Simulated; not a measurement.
Reaction (ligand exchange at the Si–O bond): `CC(Cl)[SiH2]O` + NH₃ → `CC(Cl)[SiH2]N` + H₂O

Computed with an electronic-structure code on PBE0-D4/def2-TZVP structures; ΔE is electronic, products minus reactants. CCSD(T)/CBS adds triple-zeta CCSD(T) − MP2 to the extrapolated MP2 energy (def2 sets, frozen cores). This one scheme is used for every species. Functionals use def2-TZVPP. B3LYP here is the variant with VWN-RPA as its local correlation; programs differ in this. Each species was taken in one conformer, which may not be the lowest.

```json
{"level": "r2SCAN-D4", "ΔE (kJ/mol)": "47.0", "difference from CCSD(T)/CBS": "4.3"}
{"level": "PBE0-D4", "ΔE (kJ/mol)": "41.5", "difference from CCSD(T)/CBS": "-1.2"}
{"level": "ωB97X-V", "ΔE (kJ/mol)": "45.0", "difference from CCSD(T)/CBS": "2.3"}
{"level": "PBE0", "ΔE (kJ/mol)": "43.7", "difference from CCSD(T)/CBS": "1.0"}
{"level": "B3LYP", "ΔE (kJ/mol)": "48.7", "difference from CCSD(T)/CBS": "6.0"}
{"level": "MP2/def2-TZVPP", "ΔE (kJ/mol)": "44.0", "difference from CCSD(T)/CBS": "1.3"}
{"level": "CCSD/def2-TZVPP", "ΔE (kJ/mol)": "45.5", "difference from CCSD(T)/CBS": "2.8"}
{"level": "CCSD(T)/def2-TZVPP", "ΔE (kJ/mol)": "45.0", "difference from CCSD(T)/CBS": "2.3"}
{"level": "MP2/def2-QZVPP", "ΔE (kJ/mol)": "42.7", "difference from CCSD(T)/CBS": "0.0"}
{"level": "CCSD/CBS(def2)", "ΔE (kJ/mol)": "43.2", "difference from CCSD(T)/CBS": "0.5"}
{"level": "CCSD(T)/CBS", "ΔE (kJ/mol)": "42.7", "difference from CCSD(T)/CBS": "0"}
```

Largest T1 diagnostic among the species: 0.010.

The D4 term adds −3.7 kJ/mol with B3LYP and −2.2 kJ/mol with PBE0; it sums over pairs of atoms, weighted by their polarisabilities, and B3LYP, whose exchange is more repulsive, gets the larger term. In def2-TZVPP, CCSD(T) changes the Hartree–Fock value by −6.3 kJ/mol (the triples alone add −0.5 kJ/mol) and MP2 changes it by −7.3 kJ/mol.

CCSD(T)/CBS has its own doubt, a few kJ/mol and more with outer-core shells, so smaller differences from it don't rank the levels.

Wall times of runs on species here (3 to 13 atoms): PBE0-D4/def2-TZVPP single point (4 runs), 0.2 to 3.3 s each on 2 to 4 threads; r2SCAN-D4/def2-TZVPP single point (4 runs), 0.45 to 5.5 s each on 2 to 4 threads; CCSD(T)/def2-QZVPP single point (2 runs), 1.4 to 10 s each on 2 threads; PBE0-D4/def2-TZVP vibrational analysis (3 runs), 0.8 s to 3.5 min each on 2 to 4 threads; MP2/def2-QZVPP single point (2 runs), 26 to 33 s each on 4 threads; CCSD(T)/def2-TZVPP single point (4 runs), 0.3 s to 3.6 min each on 2 to 4 threads. They ran on AMD EPYC 7R13 or Arm Neoverse V2 (where recorded). Some hosts were shared, and the program was a development build.
